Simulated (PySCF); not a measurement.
Isomers of CH4B2O. Gas-phase values, no solvent. One relaxed conformer stands for each flexible species; it need not be the lowest. Strings in code marks are SMILES.

Level of theory: PySCF with B3LYP-D3(BJ)/def2-TZVP. All candidates: neutral, multiplicity 1. B3LYP has the VWN-RPA correlation part, as in Gaussian. Excitations are Tamm–Dancoff values on a coarser integration grid. The basis has no diffuse functions, so Rydberg states are missing or too high.

| Quantity | Value |
|---|---|
| T1 excitation (TDA) | 2.99 eV |
| LUMO | -1.79 eV |
| S1 excitation (TDA) | 3.37 eV |

### Question
Name which member has these values.
A. `C=BBO`
B. `B=BCO`
C. `BB1CO1`
D. `BOB=C`

### Answer
A, `C=BBO`. The others give `BB1CO1`: 3.67 eV, -2.44 eV, 4.58 eV; `B=BCO`: 2.84 eV, -4.01 eV, 0.08 eV; `BOB=C`: 3.07 eV, -1.67 eV, 4.05 eV
